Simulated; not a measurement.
Reactions of BGaH6SSi (`[SiH3]B[S][GaH2]`).

Gas-phase electronic energies from the program, PBE0-D4/def2-TZVP geometries. CCSD(T)/CBS is the MP2 limit (def2-TZVPP, def2-QZVPP) plus CCSD(T) − MP2 in def2-TZVPP, frozen cores. This one scheme is used for every species. For Ga outer-core shells are correlated without core-valence functions, which leaves a few kJ/mol of doubt a bond. Scalar relativity is left out up to krypton. One conformer a species, not always the lowest. Close contacts that the SMILES don't draw, and that count in the energies: H···Ga 1.98 Å in `[SiH3]B[S][GaH2]`.

```tsv
reaction	CCSD/CBS(def2) (eV)	MP2/CBS(def2) (eV)
`[SiH3]B[S][GaH2]` + H–F → `[F][GaH2]` + `[SiH3]BS`	-0.04	0.08
`[SiH3]B[S][GaH2]` + `CN[SiH3]` → `CN([SiH3])B[SiH3]` + `[SH][GaH2]`	-0.54	-0.48
`[SiH3]B[S][GaH2]` + `C=NCF` → `C=NB[SiH3]` + `FC[S][GaH2]`	-0.10	-0.07
`[SiH3]B[S][GaH2]` + H–F → `FB[SiH3]` + `[SH][GaH2]`	-0.43	-0.25
```

Give the CCSD(T)/CBS values in the same order. (Estimate.)

Computed: 0.03, -0.51, -0.07, -0.34 eV.

Largest T1 diagnostic: 0.017, for `C=NB[SiH3]`.

Wall-clock times of runs on species here (2 to 15 atoms): PBE0-D4/def2-TZVPP single point (11 runs), 0.15 to 5.5 s each; PBE0-D4/def2-TZVP vibrational analysis (10 runs), 1.2 s to 3.7 min each. They ran on 2 to 4 threads of various AMD EPYC, Arm Neoverse and Intel Xeon processors (where recorded). Some hosts were shared, and the program was a development build.
